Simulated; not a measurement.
Consider the ligand exchange at a W–F bond: `[CH3][W]([F])(=[S])=[S]` + NH₃ → `[CH3][W]([NH2])(=[S])=[S]` + H–F.

Program: an electronic-structure code. Geometries: PBE0-D4/def2-TZVP. ΔE: electronic, gas phase. CBS: MP2 limit from def2 TZ/QZ plus the TZ coupled-cluster correction, frozen cores. This one scheme is used for every species. Functionals use def2-TZVPP. B3LYP here is the variant with VWN-RPA as its local correlation; programs differ in this. HSE06 is defined as in plane-wave codes. def2 core potentials past Kr. For W outer-core shells are correlated without core-valence functions, which leaves a few kJ/mol of doubt a bond. One conformer a species, not always the lowest.

```tsv
level	ΔE (kJ/mol)	difference from CCSD(T)/CBS
LDA (SPW92)	34.2	6.6
revPBE-D4	39.7	12.1
BLYP-D4	45.3	17.7
r2SCAN-D4	46.2	18.6
B97M-V	53.3	25.7
PBE0-D4	34.6	7.0
B3LYP-D4	40.4	12.8
r2SCANh-D4	42.7	15.1
r2SCAN0-D4	38.2	10.6
HSE06-D4	34.4	6.8
BHLYP-D4	36.8	9.2
CAM-B3LYP-D4	42.6	15.0
ωB97X-V	42.7	15.1
ωB97M-V	39.9	12.3
B2PLYP	41.0	13.4
PBE-QIDH	30.3	2.7
PBE	46.3	18.7
revPBE	50.1	22.5
BLYP	55.4	27.8
r2SCAN	47.6	20.0
PBE0	39.1	11.5
B3LYP	48.4	20.8
r2SCANh	44.3	16.7
HSE06	38.8	11.2
BHLYP	43.9	16.3
LC-ωPBE	45.0	17.4
RPA@PBE/def2-TZVPP	33.0	5.4
HF/def2-SVP	42.6	15.0
MP2/def2-SVP	29.2	1.6
CCSD/def2-SVP	34.6	7.0
HF/def2-TZVPP	43.9	16.3
MP2/def2-TZVPP	21.2	-6.4
SCS-MP2/def2-TZVPP	28.6	1.0
CCSD/def2-TZVPP	29.7	2.1
CCSD(T)/def2-TZVPP	28.5	0.9
HF/def2-QZVPP	45.1	17.5
SCS-MP2/def2-QZVPP	28.3	0.7
HF/CBS(def2)	45.2	17.6
MP2/CBS(def2)	20.3	-7.3
CCSD/CBS(def2)	28.8	1.2
CCSD(T)/CBS	27.6	0
```

Largest T1 diagnostic among the species: 0.022, so the coupled-cluster value is less sure than usual.

In def2-TZVPP, CCSD(T) changes the Hartree–Fock value by −15.4 kJ/mol (the triples alone add −1.2 kJ/mol) and MP2 changes it by −22.7 kJ/mol. From r2SCAN to r2SCAN0 (25 % exact exchange), in def2-TZVPP and without D4, ΔE moves by −7.7 kJ/mol.

CCSD(T)/CBS has its own doubt, a few kJ/mol and more with outer-core shells, so smaller differences from it don't rank the levels.

Wall times of runs on species here (2 to 10 atoms): BLYP-D4/def2-TZVPP single point (4 runs), 0.15 to 3.7 s each; CAM-B3LYP-D4/def2-TZVPP single point (4 runs), 0.2 to 6 s each; r2SCAN0-D4/def2-TZVPP single point (4 runs), 0.45 to 8.5 s each; CCSD(T)/def2-SVP single point (4 runs), 0.15 to 15 s each; wB97M-V/def2-TZVPP single point (4 runs), 0.55 to 20 s each; CCSD(T)/def2-TZVPP single point (4 runs), 0.25 s to 6.1 min each. They ran on 2 to 4 threads of various AMD EPYC and Arm Neoverse processors (where recorded). Some hosts were shared with other jobs. The program was a development build.
